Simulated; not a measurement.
Born–Oppenheimer molecular dynamics of CH7BClN (11 atoms, charge 0, multiplicity 1). It starts at the highest image of a converged band. Of that band: The profile has 3 maxima (images 1, 3, 5) with wells between them (images 2, 4): this band takes more than one step, which may be the mechanism or a detour left from its start path. Neighbouring images differ by up to 1.6 eV, so the band resolves the path poorly. A vibrational analysis at the climbing image gives one clearly imaginary mode, 1147i cm⁻¹: a first-order saddle point.

All numbers below come from an electronic-structure code, RKS PBE-D4/def2-SVP.

* ensemble: NVE (velocity Verlet)
* time step: 0.5 fs
* steps asked: 200
* starting velocities drawn for: 100 K
* seed: 5447

First frame:

```xyz
11
Properties=species:S:1:pos:R:3
B 0.167 0.368 0.016
H -0.264 -0.397 1.144
Cl 1.704 -0.432 -0.536
H -0.800 0.285 -0.717
N 0.292 1.738 0.723
H 1.226 1.897 1.117
C -0.315 2.937 0.161
H -1.369 2.731 -0.105
H -0.310 3.769 0.895
H 0.201 3.286 -0.764
H -0.219 0.567 1.383
```

What does the run give?

All steps were run.

| Property | Result |
| --- | --- |
| steps done | 200 |
| time covered | 100 fs |
| mean temperature over the second half | 1182 K |
| spread of the potential energy over the second half | 6.9 meV per atom |
| mean potential energy of the second half above the start | -114.5 meV per atom |

The conserved energy stayed within 0.042 meV per atom of its start (net change 0.035 meV per atom), so the integration is sound. The kinetic energy rose, since the run started high on the potential surface and went downhill. It ends in pieces (CH5BClN + H2), so much of that is their flight and rotation, not heat. A run of 0.1 ps of so small a system gives no equilibrium averages. The orbitals stay closed-shell, which can raise the energy where a bond breaks towards radicals; this wasn't checked here.

What happens to the structure?

Between its relaxed ends the band would form H2–H11 and break B1–H2, N5–H11. These pairs go: H2–H11 0.99 → 0.78 Å, B1–H2 1.43 → 8.37 Å, N5–H11 1.44 → 9.76 Å. In the last frame they stand as after the step (other bonds may differ from the relaxed reactants and products). Also parted: B1–H11 1.43 → 8.84 Å. It ends as CH5BClN + H2. Pairs count as bonded within 1.25 times the sum of covalent radii (0.12 Å more for H–H). This is one draw of velocities; another would differ in detail.

How do temperature and energy run in time?


```
time (fs)  T (K)  potential energy less start (eV)  conserved less start (meV/atom)
        0    100                             0.000                             0.00
        8     20                             0.093                             0.04
       16     82                             0.021                             0.03
       24    351                            -0.292                             0.03
       32    777                            -0.788                             0.02
       40   1027                            -1.078                             0.00
       48   1057                            -1.113                             0.03
       56   1182                            -1.259                             0.02
       64   1211                            -1.292                             0.02
       72   1259                            -1.348                             0.01
       80   1254                            -1.343                             0.01
       88   1115                            -1.180                             0.04
       96   1108                            -1.172                             0.01
```

Run time: 2.4 min on 2 threads of Intel(R) Xeon(R) 6975P-C (Granite Rapids) (shared host), peak memory 0.14 GiB.
